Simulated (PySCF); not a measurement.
PySCF input file for GaF, SMILES [F][Ga] (connectivity only; charge and spin as stated), neutral, multiplicity 1, r2SCAN/def2-TZVPD. Geometry: B3LYP-D3(BJ)/def2-TZVPD.

```python
import numpy as np
from pyscf import gto, scf, dft, lo
from pyscf.data import radii
from pyscf.prop.polarizability import rks as pol

mol = gto.M(
    atom='''
    Ga    0.00000000    0.00000000   -0.40560127
    F     0.00000000    0.00000000    1.39707102
    ''',
    basis='def2-TZVPD',
    charge=0,
    spin=0,
    symmetry=True,
    symmetry_subgroup='C2v',
    max_memory=1600,
    verbose=4,
)
mf = dft.RKS(mol, xc='r2scan').density_fit(auxbasis='def2-universal-jkfit')
mf.grids.level = 4
mf.conv_tol = 1e-10
mf.max_cycle = 100
mf.kernel()
mf.analyze()

# [left out here: the lines that compute and print the populations, bond orders and multipoles]
```

Output:

```
PySCF version 2.14.0

[INPUT] verbose = 4
[INPUT] num. atoms = 2
[INPUT] num. electrons = 40
[INPUT] charge = 0
[INPUT] spin (= nelec alpha-beta = 2S) = 0
[INPUT] symmetry True subgroup C2v
[INPUT] Mole.unit = angstrom
[INPUT] Symbol           X                Y                Z      unit          X                Y                Z       unit  Magmom
[INPUT]  1 Ga     0.000000000000   0.000000000000  -0.405601270000 AA    0.000000000000   0.000000000000  -0.766475316076 Bohr   0.0
[INPUT]  2 F      0.000000000000   0.000000000000   1.397071020000 AA    0.000000000000   0.000000000000   2.640081604367 Bohr   0.0

nuclear repulsion = 81.900877195311
point group symmetry = Coov, use subgroup C2v
symmetry origin: [ 0.00000000e+00  0.00000000e+00 -8.97619907e-09]
symmetry axis x: [1. 0. 0.]
symmetry axis y: [0. 1. 0.]
symmetry axis z: [0. 0. 1.]
num. orbitals of irrep A1 = 42
num. orbitals of irrep A2 = 10
num. orbitals of irrep B1 = 21
num. orbitals of irrep B2 = 21
number of shells = 32
number of NR pGTOs = 161
number of NR cGTOs = 94
basis = def2-TZVPD
ecp = {}


[settings echo left out]
init E= -2024.15713913831
HOMO (A1) = -0.265175181430905  LUMO (B2) = -0.0713467434611719  gap/eV = 5.27434
cycle= 1 E= -2024.60872878109  delta_E= -0.452  |g|= 1.02  |ddm|= 1.01
HOMO (B1) = -0.157576311545805  LUMO (B2) = -0.0550647455522117  gap/eV = 2.78948
cycle= 2 E= -2021.53436488204  delta_E= 3.07  |g|= 4.03  |ddm|= 2.14
HOMO (A1) = -0.268529371170096  LUMO (B2) = -0.0743503682944144  gap/eV = 5.28388
cycle= 3 E= -2024.70881097107  delta_E= -3.17  |g|= 0.566  |ddm|= 1.85
HOMO (A1) = -0.250786093982562  LUMO (B2) = -0.0700398513310354  gap/eV = 4.91836
cycle= 4 E= -2024.73429879945  delta_E= -0.0255  |g|= 0.27  |ddm|= 0.386
HOMO (A1) = -0.26180696658318  LUMO (B2) = -0.076050361164393  gap/eV = 5.05469
cycle= 5 E= -2024.74272204343  delta_E= -0.00842  |g|= 0.0583  |ddm|= 0.0941
HOMO (A1) = -0.260072021133375  LUMO (B2) = -0.0734005603056573  gap/eV = 5.07959
cycle= 6 E= -2024.74345967299  delta_E= -0.000738  |g|= 0.00825  |ddm|= 0.0405
HOMO (A1) = -0.260648910692396  LUMO (B2) = -0.0735216398177414  gap/eV = 5.09199
cycle= 7 E= -2024.74347074588  delta_E= -1.11e-05  |g|= 0.00096  |ddm|= 0.00582
HOMO (A1) = -0.260707229071976  LUMO (B2) = -0.0735674174421952  gap/eV = 5.09233
cycle= 8 E= -2024.74347094307  delta_E= -1.97e-07  |g|= 0.000205  |ddm|= 0.00138
HOMO (A1) = -0.26068624438075  LUMO (B2) = -0.0735518056260371  gap/eV = 5.09219
cycle= 9 E= -2024.7434709492  delta_E= -6.13e-09  |g|= 5.34e-05  |ddm|= 0.000171
HOMO (A1) = -0.260683450729317  LUMO (B2) = -0.073550625274315  gap/eV = 5.09214
cycle= 10 E= -2024.7434709497  delta_E= -5.02e-10  |g|= 5.21e-06  |ddm|= 5.77e-05
HOMO (A1) = -0.260684225194552  LUMO (B1) = -0.0735512420175706  gap/eV = 5.09215
cycle= 11 E= -2024.74347094971  delta_E= -4.55e-12  |g|= 3.73e-07  |ddm|= 1.52e-05
HOMO (A1) = -0.260684214690251  LUMO (B2) = -0.0735512203095947  gap/eV = 5.09215
Extra cycle  E= -2024.74347094971  delta_E= -3.18e-12  |g|= 7e-07  |ddm|= 2.42e-06
converged SCF energy = -2024.74347094971
**** SCF Summaries ****
Total Energy =                       -2024.743470949709263
Nuclear Repulsion Energy =              81.900877195310954
One-electron Energy =                -2987.591670650484957
Two-electron Energy =                  880.947322505464740
Two-electron Coulomb Energy =          966.429710318995490
DFT Exchange-Correlation Energy =      -85.482387813530778
HOMO-LUMO gap [eV] =                     5.092148147170525
Wave-function symmetry = A1
occupancy for each irrep:     A1   A2   B1   B2
                              11    1    4    4
**** MO energy ****
MO #1 (A1 #1), energy= -371.995218091754 occ= 2
MO #2 (A1 #2), energy= -45.7390968182282 occ= 2
MO #3 (B1 #1), energy= -40.461892347971 occ= 2
MO #4 (B2 #1), energy= -40.4618923479712 occ= 2
MO #5 (A1 #3), energy= -40.459124935007 occ= 2
MO #6 (A1 #4), energy= -24.4259056885336 occ= 2
MO #7 (A1 #5), energy= -5.44575855489067 occ= 2
MO #8 (B1 #2), energy= -3.71244008375224 occ= 2
MO #9 (B2 #2), energy= -3.71244008375224 occ= 2
MO #10 (A1 #6), energy= -3.70423734671595 occ= 2
MO #11 (A1 #7), energy= -1.06911232279445 occ= 2
MO #12 (A1 #8), energy= -0.758325471581971 occ= 2
MO #13 (A2 #1), energy= -0.758325446264473 occ= 2
MO #14 (B1 #3), energy= -0.752634622670762 occ= 2
MO #15 (B2 #3), energy= -0.752634622670778 occ= 2
MO #16 (A1 #9), energy= -0.748651896348418 occ= 2
MO #17 (A1 #10), energy= -0.402121083647202 occ= 2
MO #18 (B1 #4), energy= -0.331212536134434 occ= 2
MO #19 (B2 #4), energy= -0.331212536134434 occ= 2
MO #20 (A1 #11), energy= -0.260684214690251 occ= 2
MO #21 (B1 #5), energy= -0.0735512203095929 occ= 0
MO #22 (B2 #5), energy= -0.0735512203095947 occ= 0
MO #23 (A1 #12), energy= 0.0142205355432816 occ= 0
MO #24 (A1 #13), energy= 0.057043325498591 occ= 0
MO #25 (A1 #14), energy= 0.11042003194173 occ= 0
MO #26 (A2 #2), energy= 0.110421102743381 occ= 0
MO #27 (A1 #15), energy= 0.113968105860923 occ= 0
MO #28 (B1 #6), energy= 0.12542762547648 occ= 0
MO #29 (B2 #6), energy= 0.125427625476471 occ= 0
MO #30 (B1 #7), energy= 0.177187073535377 occ= 0
MO #31 (B2 #7), energy= 0.177187073535364 occ= 0
MO #32 (A1 #16), energy= 0.1813991179216 occ= 0
MO #33 (A1 #17), energy= 0.289124447235286 occ= 0
MO #34 (A1 #18), energy= 0.303114306734548 occ= 0
MO #35 (A2 #3), energy= 0.303115679197288 occ= 0
MO #36 (B1 #8), energy= 0.308595560997944 occ= 0
MO #37 (B2 #8), energy= 0.308595560997952 occ= 0
MO #38 (A1 #19), energy= 0.319701449519292 occ= 0
MO #39 (B1 #9), energy= 0.342299681026685 occ= 0
MO #40 (B2 #9), energy= 0.342299681026683 occ= 0
MO #41 (A1 #20), energy= 0.375627291929505 occ= 0
MO #42 (A1 #21), energy= 0.506121769163263 occ= 0
MO #43 (A1 #22), energy= 0.542278327200111 occ= 0
MO #44 (A2 #4), energy= 0.542280354142422 occ= 0
MO #45 (B1 #10), energy= 0.686675432849757 occ= 0
MO #46 (B2 #10), energy= 0.686675432849755 occ= 0
MO #47 (A1 #23), energy= 0.710895212564211 occ= 0
MO #48 (B1 #11), energy= 0.821726613930919 occ= 0
MO #49 (B2 #11), energy= 0.821726613930927 occ= 0
MO #50 (A2 #5), energy= 0.931814366516522 occ= 0
MO #51 (A1 #24), energy= 0.931818366164925 occ= 0
MO #52 (B1 #12), energy= 0.940951670920281 occ= 0
MO #53 (B2 #12), energy= 0.940951670920279 occ= 0
MO #54 (B1 #13), energy= 0.960135919091527 occ= 0
MO #55 (B2 #13), energy= 0.96013591909154 occ= 0
MO #56 (A1 #25), energy= 0.984932483049867 occ= 0
MO #57 (A2 #6), energy= 1.04826318698541 occ= 0
MO #58 (A1 #26), energy= 1.04826527769914 occ= 0
MO #59 (A1 #27), energy= 1.08258166511053 occ= 0
MO #60 (A1 #28), energy= 1.18736111146308 occ= 0
MO #61 (B1 #14), energy= 1.26110985589131 occ= 0
MO #62 (B2 #14), energy= 1.26110985589129 occ= 0
MO #63 (A1 #29), energy= 1.36352148188514 occ= 0
MO #64 (A1 #30), energy= 2.27605012923279 occ= 0
MO #65 (A1 #31), energy= 2.2807922787572 occ= 0
MO #66 (A2 #7), energy= 2.2807945301119 occ= 0
MO #67 (B1 #15), energy= 2.37410512313748 occ= 0
MO #68 (B2 #15), energy= 2.37410512313752 occ= 0
MO #69 (A2 #8), energy= 2.39753642248959 occ= 0
MO #70 (A1 #32), energy= 2.39753855018903 occ= 0
MO #71 (B1 #16), energy= 2.4553380437714 occ= 0
MO #72 (B2 #16), energy= 2.45533804377144 occ= 0
MO #73 (A1 #33), energy= 2.73890629678637 occ= 0
MO #74 (B1 #17), energy= 3.22743623499031 occ= 0
MO #75 (B2 #17), energy= 3.22743623499038 occ= 0
MO #76 (B1 #18), energy= 3.41600205472653 occ= 0
MO #77 (B2 #18), energy= 3.41600205472652 occ= 0
MO #78 (A1 #34), energy= 3.56559475868192 occ= 0
MO #79 (A1 #35), energy= 3.75499373732291 occ= 0
MO #80 (A1 #36), energy= 4.20136023109738 occ= 0
MO #81 (A1 #37), energy= 5.0494763142695 occ= 0
MO #82 (B1 #19), energy= 7.02076238850809 occ= 0
MO #83 (B2 #19), energy= 7.02076238850807 occ= 0
MO #84 (A1 #38), energy= 7.02656161143825 occ= 0
MO #85 (A2 #9), energy= 7.02656465498093 occ= 0
MO #86 (B1 #20), energy= 7.10974311325629 occ= 0
MO #87 (B2 #20), energy= 7.1097431132563 occ= 0
MO #88 (A1 #39), energy= 7.18548109882506 occ= 0
MO #89 (A2 #10), energy= 8.57056640364787 occ= 0
MO #90 (A1 #40), energy= 8.57059285396263 occ= 0
MO #91 (B1 #21), energy= 8.65781296919988 occ= 0
MO #92 (B2 #21), energy= 8.65781296919987 occ= 0
MO #93 (A1 #41), energy= 8.97807618636894 occ= 0
MO #94 (A1 #42), energy= 57.090409750836 occ= 0
 ** Mulliken pop on meta-lowdin orthogonal AOs  **
 ** Mulliken pop  **
pop of  0 Ga 1s           1.99998
pop of  0 Ga 2s           1.99966
pop of  0 Ga 3s           1.99860
pop of  0 Ga 4s           1.88431
pop of  0 Ga 5s           0.00795
pop of  0 Ga 6s           0.00060
pop of  0 Ga 7s           0.00028
pop of  0 Ga 2px          1.99996
pop of  0 Ga 2py          1.99996
pop of  0 Ga 2pz          1.99996
pop of  0 Ga 3px          1.99985
pop of  0 Ga 3py          1.99985
pop of  0 Ga 3pz          1.99987
pop of  0 Ga 4px          0.09231
pop of  0 Ga 4py          0.09231
pop of  0 Ga 4pz          0.38324
pop of  0 Ga 5px          0.00149
pop of  0 Ga 5py          0.00149
pop of  0 Ga 5pz          0.00790
pop of  0 Ga 6px          0.00013
pop of  0 Ga 6py          0.00013
pop of  0 Ga 6pz          0.00011
pop of  0 Ga 3dxy         1.99902
pop of  0 Ga 3dyz         1.99913
pop of  0 Ga 3dz^2        1.99762
pop of  0 Ga 3dxz         1.99913
pop of  0 Ga 3dx2-y2      1.99902
pop of  0 Ga 4dxy         0.00050
pop of  0 Ga 4dyz         0.00232
pop of  0 Ga 4dz^2        0.00281
pop of  0 Ga 4dxz         0.00232
pop of  0 Ga 4dx2-y2      0.00050
pop of  0 Ga 5dxy         0.00040
pop of  0 Ga 5dyz         0.00166
pop of  0 Ga 5dz^2        0.00119
pop of  0 Ga 5dxz         0.00166
pop of  0 Ga 5dx2-y2      0.00040
pop of  0 Ga 6dxy         0.00001
pop of  0 Ga 6dyz         0.00007
pop of  0 Ga 6dz^2        0.00013
pop of  0 Ga 6dxz         0.00007
pop of  0 Ga 6dx2-y2      0.00001
pop of  0 Ga 7dxy         0.00005
pop of  0 Ga 7dyz         0.00006
pop of  0 Ga 7dz^2        0.00010
pop of  0 Ga 7dxz         0.00006
pop of  0 Ga 7dx2-y2      0.00005
pop of  0 Ga 4f-3         0.00000
pop of  0 Ga 4f-2         0.00000
pop of  0 Ga 4f-1         0.00097
pop of  0 Ga 4f+0         0.00040
pop of  0 Ga 4f+1         0.00097
pop of  0 Ga 4f+2         0.00000
pop of  0 Ga 4f+3         0.00000
pop of  1 F 1s            1.99996
pop of  1 F 2s            1.87752
pop of  1 F 3s            0.00214
pop of  1 F 4s            0.00111
pop of  1 F 5s            0.00164
pop of  1 F 6s            0.00111
pop of  1 F 2px           1.89744
pop of  1 F 2py           1.89744
pop of  1 F 2pz           1.82393
pop of  1 F 3px           0.00167
pop of  1 F 3py           0.00167
pop of  1 F 3pz           0.00234
pop of  1 F 4px           0.00050
pop of  1 F 4py           0.00050
pop of  1 F 4pz           0.00077
pop of  1 F 5px           0.00091
pop of  1 F 5py           0.00091
pop of  1 F 5pz           0.00074
pop of  1 F 3dxy          0.00000
pop of  1 F 3dyz          0.00102
pop of  1 F 3dz^2         0.00241
pop of  1 F 3dxz          0.00102
pop of  1 F 3dx2-y2       0.00000
pop of  1 F 4dxy          0.00001
pop of  1 F 4dyz          0.00041
pop of  1 F 4dz^2         0.00125
pop of  1 F 4dxz          0.00041
pop of  1 F 4dx2-y2       0.00001
pop of  1 F 5dxy          0.00001
pop of  1 F 5dyz          0.00009
pop of  1 F 5dz^2         0.00033
pop of  1 F 5dxz          0.00009
pop of  1 F 5dx2-y2       0.00001
pop of  1 F 4f-3          0.00000
pop of  1 F 4f-2          0.00000
pop of  1 F 4f-1          0.00001
pop of  1 F 4f+0          0.00006
pop of  1 F 4f+1          0.00001
pop of  1 F 4f+2          0.00000
pop of  1 F 4f+3          0.00000
 [note: PySCF takes these on meta-Lowdin orbitals]
 ** Mulliken atomic charges  **
charge of    0Ga =      0.51945
charge of    1F =     -0.51945
Dipole moment(X, Y, Z, Debye):  0.00000,  0.00000, -2.26160
Mulliken charges [ 0.3353 -0.3353] spin [0. 0.]
lowdin charges [ 0.5532 -0.5532] spin [0. 0.]
meta_lowdin charges [ 0.5195 -0.5195] spin [0. 0.]
IAO charges [ 0.547 -0.547] spin [0. 0.]
bond order Ga1-F2: Mayer 0.721, Wiberg (Lowdin) 2.004
dipole / D [ 0.      0.     -2.2616] traceless quadrupole (Buckingham) / D A [[ 3.3215  0.      0.    ]
 [ 0.      3.3215  0.    ]
 [ 0.      0.     -6.6429]]
ESP charges [ 0.2987 -0.2987]
Isotropic polarizability 33.4529774189
Polarizability anisotropy 3.27604306489
```

The calculation finished and met its thresholds.
